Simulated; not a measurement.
The numbers below are computed, except where a source is named.
Neutral oganesson, 118 electrons, occupied as [Rn] 5f14 6d10 7s1.5 7p6 7d0.5 (fractional occupations, a model configuration). Code: a radial shooting solver on a logarithmic mesh with Libxc functionals. Model: Dirac Kohn-Sham, LDA (Slater exchange, VWN5 correlation), spin-unpolarised, spherical densities, finite nucleus; open shells are shared between the two j in proportion to 2j + 1; Fermi nuclear charge, rms radius 6.14 fm (estimated from 0.836 A^(1/3) + 0.57 fm).

Normalised radial functions P(r) = r R(r) (large component), r in bohr:

| r | 6d3/2 |
|---|---|
| 0.001521 | 0.0004 |
| 0.00218 | 0.0008 |
| 0.00315 | 0.0017 |
| 0.004516 | 0.0038 |
| 0.006472 | 0.0082 |
| 0.009352 | 0.0182 |
| 0.0134 | 0.0387 |
| 0.01921 | 0.0787 |
| 0.02776 | 0.1485 |
| 0.03979 | 0.2387 |
| 0.05703 | 0.2971 |
| 0.0824 | 0.2049 |
| 0.1181 | -0.1018 |
| 0.1706 | -0.3889 |
| 0.2446 | -0.1653 |
| 0.3506 | 0.4371 |
| 0.5065 | 0.4300 |
| 0.726 | -0.4273 |
| 1.041 | -1.0398 |
| 1.503 | -0.8224 |
| 2.155 | -0.3373 |
| 3.089 | -0.0729 |
| 4.463 | -0.0068 |
| 6.397 | -0.0002 |
| 9.242 | 0.0000 |
| 13.25 | 0.0000 |
| 18.99 | 0.0000 |
| 27.43 | 0.0000 |
| 39.32 | 0.0000 |

6d3/2: eigenvalue -42.923 eV, 3 radial nodes at r = 0.107, 0.271, 0.619 bohr, <r> = 1.26 bohr, 90 % of the charge inside 1.82 bohr.

Run time: the calculation behind this took 0.3 s of wall time on one thread (processor not recorded).
